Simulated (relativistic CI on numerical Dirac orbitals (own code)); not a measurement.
Radial Dirac CI calculation of Am⁺: levels, rates and radial parameters.

Command:

```sh
python run_levels.py task.json out
```

Input:

```
atom Am  Z=95  charge=1  electrons=94
nucleus A=243  rms_radius_fm=5.9048
hamiltonian dirac-coulomb  breit=on  qed=on  c_scale=1
orbitals kli  potential=per-configuration
slater_scale 0.85
correlation p86
mixing on
configurations
  [Rn] 5f7 7s
  [Rn] 5f6 7s2
  [Rn] 5f7 7p
  [Rn] 5f5 6d 7s2
  [Rn] 5f8
  [Rn] 5f5 7s 8s2
  [Rn] 5f6 8s2
end
```

Hardware: one thread of Neoverse-N1, on a shared host. Rates were computed among at most 500 levels.

**Question.** How large is the problem, and how long does it take?

**Answer.** 5741 determinants at the lowest M give 5741 levels; 92 SCF iterations in all; about 11 s of CPU and 0.28 GiB at the peak.
